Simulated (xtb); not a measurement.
Someone meant to run GFN2-xTB (xtb) on O3W, singlet, geometry from GFN2-xTB (such geometries of metal compounds can be far from the true shape), atoms displaced at random by about 0.06 Å a coordinate.

xtb was given this input:
```
$ xtb mol.xyz --gfn 2 --chrg 0 --uhf 0 --opt --alpb benzenne --json

# file mol.xyz
4

W     -0.03065379    -0.04040137    -0.08009373
O      1.48383567    -0.29006901    -0.64415839
O     -0.48366341    -0.92203810     1.49722232
O     -1.18935218     1.15009499    -0.72188104
```

It wrote (shortened):

```
   ID    Z sym.   atoms
    1   74 W      1
    2    8 O      2-4

           -------------------------------------------------
          |                Calculation Setup                |
           -------------------------------------------------

########################################################################
[ERROR] Program stopped due to fatal error
-2- Could not setup defaults
-1- solv_model_loadInternalParam: solvent: 'benzenne' is not parametrized
########################################################################
```

Q: Find the mistake and give the fix.

A: The solvent name is misspelt. The program stops before any SCF cycle: `-1- solv_model_loadInternalParam: solvent: 'benzenne' is not parametrized`. Mend: a solvent from the ALPB list, or none as in the mended run.
```diff
-$ xtb mol.xyz --gfn 2 --chrg 0 --uhf 0 --opt --alpb benzenne --json
+$ xtb mol.xyz --gfn 2 --chrg 0 --uhf 0 --opt --json
```
The mended run converges to -14.58555 Eh.
